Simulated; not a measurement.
# Two structures, one formula

The two ends of one reaction step of CH$_{6}$InNO, singlet (PBE0-D4/def2-TZVP).

A:

```tsv
atom	x (Å)	y (Å)	z (Å)
In1	-0.6413	-0.4036	-0.7960
N2	1.4184	-0.9408	0.5445
O3	-0.2379	-2.0438	-1.5528
H4	1.3598	-1.7704	-0.0545
C5	-1.3138	1.4723	-0.1054
H6	1.3807	-1.2306	1.5145
H7	2.3088	-0.4832	0.3887
H8	-2.2232	1.7714	-0.6254
H9	-1.5137	1.4101	0.9647
H10	-0.5376	2.2184	-0.2783
```

B:

```csv
atom,x (Å),y (Å),z (Å)
In1,0.0570,-0.2355,-0.1617
N2,1.5134,-0.7911,1.1251
O3,-0.1582,-1.5407,-1.6575
H4,0.4617,-2.2719,-1.6215
C5,-1.3275,1.3781,-0.0654
H6,1.9165,-0.1033,1.7432
H7,2.2379,-1.4130,0.7986
H8,-2.1948,1.1401,-0.6801
H9,-1.6433,1.5483,0.9636
H10,-0.8624,2.2887,-0.4444
```

Program: an electronic-structure code. Basis: def2-TZVPP. Cores are frozen in the correlated methods. Filled d shells of the heavier atoms are correlated. Core potentials replace the inner electrons of the atoms past krypton. The def2 sets are not built for correlating such inner shells, so the correlated values are less sure here. B3LYP uses VWN-RPA correlation.

**Question.** Which structure is lower at CCSD(T), and by how much? (Judge from chemistry; the value comes from the calculation.)

**Answer.** The calculation gives: B, by 30.36 kcal/mol (electronic energy, against the other). By their contacts, A is CH₆InNO ([CH3][In]([NH3])[O]) and B is CH₆InNO ([CH3][In]([NH2])[OH]).

All methods give the same order:

```json
{"method": "SPW92", "E(B) − E(A) (kcal/mol)": "-24.67"}
{"method": "PBE-D4", "E(B) − E(A) (kcal/mol)": "-23.04"}
{"method": "BLYP-D4", "E(B) − E(A) (kcal/mol)": "-21.55"}
{"method": "r2SCAN-D4", "E(B) − E(A) (kcal/mol)": "-27.04"}
{"method": "B97M-V", "E(B) − E(A) (kcal/mol)": "-26.62"}
{"method": "PBE0-D4", "E(B) − E(A) (kcal/mol)": "-30.23"}
{"method": "B3LYP-D4", "E(B) − E(A) (kcal/mol)": "-27.69"}
{"method": "r2SCAN0-D4", "E(B) − E(A) (kcal/mol)": "-32.59"}
{"method": "BHLYP-D4", "E(B) − E(A) (kcal/mol)": "-35.38"}
{"method": "CAM-B3LYP-D4", "E(B) − E(A) (kcal/mol)": "-31.69"}
{"method": "wB97X-V", "E(B) − E(A) (kcal/mol)": "-33.21"}
{"method": "wB97M-V", "E(B) − E(A) (kcal/mol)": "-32.80"}
{"method": "B2PLYP", "E(B) − E(A) (kcal/mol)": "-26.84"}
{"method": "PBE-QIDH", "E(B) − E(A) (kcal/mol)": "-31.98"}
{"method": "RPA on PBE", "E(B) − E(A) (kcal/mol)": "-27.80"}
{"method": "HF", "E(B) − E(A) (kcal/mol)": "-44.97"}
{"method": "MP2", "E(B) − E(A) (kcal/mol)": "-27.56"}
{"method": "CCSD", "E(B) − E(A) (kcal/mol)": "-34.06"}
{"method": "CCSD(T)", "E(B) − E(A) (kcal/mol)": "-30.36"}
```

The T1 diagnostic stays at or below 0.023.

Labels in which every atom is bracketed show which atoms are joined, not bond orders.

For scale, one of the runs: CCSD(T)/def2-TZVPP, 227 basis functions, launched by `dft run in.yaml --threads 4 --pin off --events-out ev --progress --plain --max-ram 9574MiB`. The run took 2.3 min on 4 CPU threads of an Arm Neoverse V1 (shared host), with 4.3 GiB of host memory at its peak.
